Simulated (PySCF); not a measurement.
O₂Si, charge -1, doublet, geometry from GFN2-xTB (a state made from the parent by changing its charge; the spin is typed, not shown lowest); PySCF with PBE/def2-SVP, ddCOSMO(dichloromethane).

Input for PySCF:
```python
from pyscf import gto, scf, dft, solvent

mol = gto.Mole()
mol.atom = '''
    O    -1.39533831    0.32117289   -0.19706307
    Si   -0.01730480   -0.24458562    0.23401455
    O     1.42562172    0.10685195   -0.21246239
'''
mol.basis = 'def2-svp'
mol.charge = -1
mol.spin = 1
mol.verbose = 4
mol.build()

mf = dft.UKS(mol)
mf.xc = 'pbe'
mf = mf.ddCOSMO()
mf.with_solvent.eps = 8.93
mf.kernel()
```

What the program printed (banner, timings and long lists left out):

```
PySCF version 2.14.0

[INPUT] verbose = 4
[INPUT] num. atoms = 3
[INPUT] num. electrons = 31
[INPUT] charge = -1
[INPUT] spin (= nelec alpha-beta = 2S) = 1
[INPUT] symmetry False subgroup None
[INPUT] Mole.unit = angstrom
[INPUT] Symbol           X                Y                Z      unit          X                Y                Z       unit  Magmom
[INPUT]  1 O     -1.395338310000   0.321172890000  -0.197063070000 AA   -2.636807257013   0.606928800735  -0.372395231566 Bohr   0.0
[INPUT]  2 Si    -0.017304800000  -0.244585620000   0.234014550000 AA   -0.032701332640  -0.462199835807   0.442223408663 Bohr   0.0
[INPUT]  3 O      1.425621720000   0.106851950000  -0.212462390000 AA    2.694034608031   0.201920921376  -0.401495728871 Bohr   0.0

nuclear repulsion = 88.4076117947942
number of shells = 20
number of NR pGTOs = 84
number of NR cGTOs = 46
basis = def2-svp
ecp = {}

******** <class 'pyscf.solvent._attach_solvent.ddCOSMOUKS'> ********
method = ddCOSMOUKS
initial guess = minao
damping factor = 0
level_shift factor = 0
DIIS = <class 'pyscf.scf.diis.CDIIS'>
diis_start_cycle = 1
diis_space = 8
diis_damp = 0
SCF conv_tol = 1e-09
SCF conv_tol_grad = None
SCF max_cycles = 50
direct_scf = True
direct_scf_tol = 1e-13
number electrons alpha = 16  beta = 15
XC library pyscf.dft.libxc version 7.1.2
    S. Lehtola, C. Steigemann, M. J. T. Oliveira, and M. A. L. Marques,  SoftwareX 7, 1–5 (2018)
XC functionals = pbe
    J. P. Perdew, K. Burke, and M. Ernzerhof,  Phys. Rev. Lett. 77, 3865 (1996)
    J. P. Perdew, K. Burke, and M. Ernzerhof,  Phys. Rev. Lett. 78, 1396 (1997)
    J. P. Perdew, K. Burke, and M. Ernzerhof,  Phys. Rev. Lett. 77, 3865 (1996)
    J. P. Perdew, K. Burke, and M. Ernzerhof,  Phys. Rev. Lett. 78, 1396 (1997)
radial grids:
    Treutler-Ahlrichs [JCP 102, 346 (1995); DOI:10.1063/1.469408] (M4) radial grids

becke partition: Becke, JCP 88, 2547 (1988); DOI:10.1063/1.454033
pruning grids: <function nwchem_prune>
grids dens level: 3
symmetrized grids: False
atomic radii adjust function: <function treutler_atomic_radii_adjust>
small_rho_cutoff = 0
******** <class 'pyscf.solvent.ddcosmo.ddCOSMO'> ********
lebedev_order = 17 (110 grids per sphere)
lmax = 6
eta = 0.1
eps = 8.93
frozen = False
equilibrium_solvation = False
radial grids:
    Treutler-Ahlrichs [JCP 102, 346 (1995); DOI:10.1063/1.469408] (M4) radial grids

becke partition: Becke, JCP 88, 2547 (1988); DOI:10.1063/1.454033
pruning grids: <function nwchem_prune>
grids dens level: 3
symmetrized grids: False
atomic radii adjust function: <function treutler_atomic_radii_adjust>
Set gradient conv threshold to 3.16228e-05
tot grids = 47344
tot grids = 47344
ddCOSMO E_diel = -0.000154798082909789
Solvent Energy = -0.000154798082909789
init E= -439.611365997171

ddCOSMO E_diel = -0.113473396304983
Solvent Energy = -0.113473396304983
cycle= 1 E= -439.119407850376  delta_E= 0.492  |g|= 1.03  |ddm|= 1.64
ddCOSMO E_diel = -0.21108661439877
Solvent Energy = -0.21108661439877
cycle= 2 E= -436.400517559437  delta_E= 2.72  |g|= 2.43  |ddm|= 4.47
ddCOSMO E_diel = -0.0934181735027621
Solvent Energy = -0.0934181735027621
cycle= 3 E= -439.550223758794  delta_E= -3.15  |g|= 0.142  |ddm|= 4.11
ddCOSMO E_diel = -0.0872415782064178
Solvent Energy = -0.0872415782064178
cycle= 4 E= -439.560970527748  delta_E= -0.0107  |g|= 0.079  |ddm|= 0.342
ddCOSMO E_diel = -0.0880216998095934
Solvent Energy = -0.0880216998095934
cycle= 5 E= -439.564485240906  delta_E= -0.00351  |g|= 0.0167  |ddm|= 0.13
ddCOSMO E_diel = -0.0882334948925547
Solvent Energy = -0.0882334948925547
cycle= 6 E= -439.564589014099  delta_E= -0.000104  |g|= 0.00798  |ddm|= 0.0159
ddCOSMO E_diel = -0.088237404796714
Solvent Energy = -0.088237404796714
cycle= 7 E= -439.564602387704  delta_E= -1.34e-05  |g|= 0.0058  |ddm|= 0.00996
ddCOSMO E_diel = -0.0882283633394019
Solvent Energy = -0.0882283633394019
cycle= 8 E= -439.564617184009  delta_E= -1.48e-05  |g|= 0.00042  |ddm|= 0.00477
ddCOSMO E_diel = -0.0882315445074484
Solvent Energy = -0.0882315445074484
cycle= 9 E= -439.564617311564  delta_E= -1.28e-07  |g|= 9.94e-05  |ddm|= 0.00075
ddCOSMO E_diel = -0.088231963855901
Solvent Energy = -0.088231963855901
cycle= 10 E= -439.564617319515  delta_E= -7.95e-09  |g|= 1.99e-05  |ddm|= 0.000167
ddCOSMO E_diel = -0.088231827744069
Solvent Energy = -0.088231827744069
cycle= 11 E= -439.564617319936  delta_E= -4.21e-10  |g|= 3.19e-06  |ddm|= 4.57e-05
ddCOSMO E_diel = -0.0882318880470433
Solvent Energy = -0.0882318880470433
Extra cycle  E= -439.564617319944  delta_E= -8.07e-12  |g|= 3e-06  |ddm|= 7e-06
converged SCF energy = -439.564617319944  <S^2> = 0.75234212  2S+1 = 2.0023408
```
